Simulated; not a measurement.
Og, 118 electrons, occupied as [Rn] 5f14 6d10 7s2 7p6 (a chosen configuration; the ground configuration is not known).

Calculated with a radial shooting solver on a logarithmic mesh with Libxc functionals: Dirac Kohn-Sham, BLYP, spin-unpolarised, spherical densities, finite nucleus; Fermi nuclear charge, rms radius 6.14 fm (estimated from 0.836 A^(1/3) + 0.57 fm).

Energy parts (eV):
total: -1492392.50
kinetic: 2280982.71
electron-nucleus: -4271553.88
Hartree: 519610.35
exchange-correlation: -21431.69

Orbitals (lengths in bohr, moments of r in powers of bohr; <r^-3> diverges for s and p1/2):
orbital  occ.  eigenvalue (eV)   <1/r>       <r>  <r^-3>      <r^2>  small-component weight
1s1/2       2        -221567.7   214.9  0.008826       -  0.0001158                2.36e-01
2s1/2       2        -46275.72   58.90   0.03612       -   0.001625                5.92e-02
2p1/2       2        -45394.99   60.82   0.02737       -   0.001007                6.05e-02
2p3/2       4        -30617.42   30.64   0.04195   91150   0.002154                4.34e-02
3s1/2       2        -12566.16   20.23   0.09677       -    0.01091                2.09e-02
3p1/2       2        -12073.71   20.58   0.08866       -   0.009368                2.11e-02
3p3/2       4        -8466.892   12.58    0.1147   25460    0.01536                1.60e-02
3d3/2       4        -7634.259   12.47   0.09740    4630    0.01116                1.60e-02
3d5/2       6        -7064.467   11.44    0.1042    2924    0.01265                1.50e-02
4s1/2       2        -3698.149   8.508    0.2079       -    0.04907                8.26e-03
4p1/2       2        -3442.534   8.521    0.2024       -    0.04699                8.24e-03
4p3/2       4        -2396.456   5.821    0.2492    7657    0.07066                6.28e-03
4d3/2       4        -1986.236   5.654    0.2400    1377    0.06640                6.04e-03
4d5/2       6        -1828.404   5.281    0.2518   834.4    0.07289                5.66e-03
4f5/2       6        -1292.530   5.076    0.2306   230.9    0.06124                5.30e-03
4f7/2       8        -1245.295   4.938    0.2361   206.6    0.06404                5.15e-03
5s1/2       2        -1021.331   3.935    0.4077       -     0.1862                3.23e-03
5p1/2       2        -901.5158   3.861    0.4111       -     0.1903                3.14e-03
5p3/2       4        -589.9526   2.818    0.4998    2278     0.2804                2.33e-03
5d3/2       4        -412.2367   2.623    0.5221   377.4     0.3086                2.08e-03
5d5/2       6        -370.0957   2.468    0.5468   223.8     0.3383                1.93e-03
5f5/2       6        -156.7758   2.139    0.6062   49.36     0.4237                1.51e-03
5f7/2       8        -146.9813   2.083    0.6203   43.49     0.4435                1.45e-03
6s1/2       2        -217.9833   1.801    0.8060       -     0.7229                1.06e-03
6p1/2       2        -170.8196   1.703    0.8450       -     0.7971                9.65e-04
6p3/2       4         -96.3618   1.262     1.056   515.6      1.243                6.41e-04
6d3/2       4         -38.9596   1.038     1.262   64.24      1.803                4.46e-04
6d5/2       6         -32.0035  0.9671     1.344   36.26      2.048                3.95e-04
7s1/2       2         -26.8102  0.7319     1.808       -      3.657                2.25e-04
7p1/2       2         -14.4639  0.6266     2.091       -      4.947                1.66e-04
7p3/2       4          -5.3624  0.4224     2.994   50.53      10.29                7.57e-05

The highest occupied level is 7p3/2 at -5.362 eV. The electron density at the nucleus is 6.104e+07 e/bohr^3.

Cost: the run behind this took 0.2 s on one thread of Intel Xeon Platinum 8375C. The host was shared with other jobs.
